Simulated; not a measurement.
Program: an electronic-structure code.

input.yaml

```yaml
crystal:
  periodic: [false, false, false]
  atoms:
    - { symbol: Ta, position_ang: [-0.025365, -0.03004, -0.042539] }
    - { symbol: O, position_ang: [1.799329, 0.405415, 0.052588] }
    - { symbol: H, position_ang: [2.593882, 0.357097, 0.558359] }
    - { symbol: Cl, position_ang: [0.289342, -1.121884, 2.081711] }
    - { symbol: Cl, position_ang: [-0.037501, 0.397744, -2.372848] }
    - { symbol: O, position_ang: [-0.793255, 1.520739, 0.545058] }
    - { symbol: H, position_ang: [-1.453576, 2.150533, 0.785868] }
    - { symbol: Cl, position_ang: [-2.024288, -1.320592, -0.261683] }
    - { symbol: S, position_ang: [1.064758, -2.639043, -1.086349] }
    - { symbol: H, position_ang: [1.141748, -3.336124, 0.049752] }
    - { symbol: H, position_ang: [2.371226, -2.368846, -1.146016] }
basis:
  gaussian: { orbitals: def2-SVP }
hamiltonian:
  xc: hf
neb:
  order_check: false
  images: 7
  f_tol: 0.05
  max_iterations: 8
  initial_path: linear
  final_atoms:
    - { symbol: Ta, position_ang: [-0.32722785, -0.6119722, -0.15594131] }
    - { symbol: O, position_ang: [1.92081386, 0.15640921, -0.1136303] }
    - { symbol: H, position_ang: [2.31205696, 0.18783991, 0.75203303] }
    - { symbol: Cl, position_ang: [0.29202844, -1.3564645, 2.02724372] }
    - { symbol: Cl, position_ang: [-0.22586195, 0.06147601, -2.42043533] }
    - { symbol: O, position_ang: [-0.54005291, 1.15201221, 0.40164736] }
    - { symbol: H, position_ang: [-0.29861991, 2.06389375, 0.43755606] }
    - { symbol: Cl, position_ang: [-2.51165379, -1.32005012, -0.0798338] }
    - { symbol: S, position_ang: [0.82565766, -2.61919631, -1.07418496] }
    - { symbol: H, position_ang: [0.99323866, -3.31930013, 0.04999152] }
    - { symbol: H, position_ang: [2.48592083, -0.37964881, -0.66054498] }
  optimiser: cg
```

Command:

```bash
$ dft run input.yaml --threads 4 --pin off --max-ram 5120MiB --backend cpu --events-out ev --progress --plain --runs-dir out
```

Problem. What happens when this is run?

Solution. The program refused the input.

```
Error: YAML parse error: error: line 37 column 14: unknown variant `cg`, expected one of quadratic_models, fire, lbfgs
  --> <input>:37:14
   |
35 |     - { symbol: H, position_ang: [0.99323866, -3.31930013, 0.04999152] }
36 |     - { symbol: H, position_ang: [2.48592083, -0.37964881, -0.66054498] }
37 |   optimiser: cg
   |              ^ unknown variant `cg`, expected one of quadratic_models, fire, lbfgs
```

Cost: the run behind this (11 atoms in its input) lasted 0.05 s of wall time on 4 threads of AMD EPYC 7571. The host was shared, and the program was a development build.
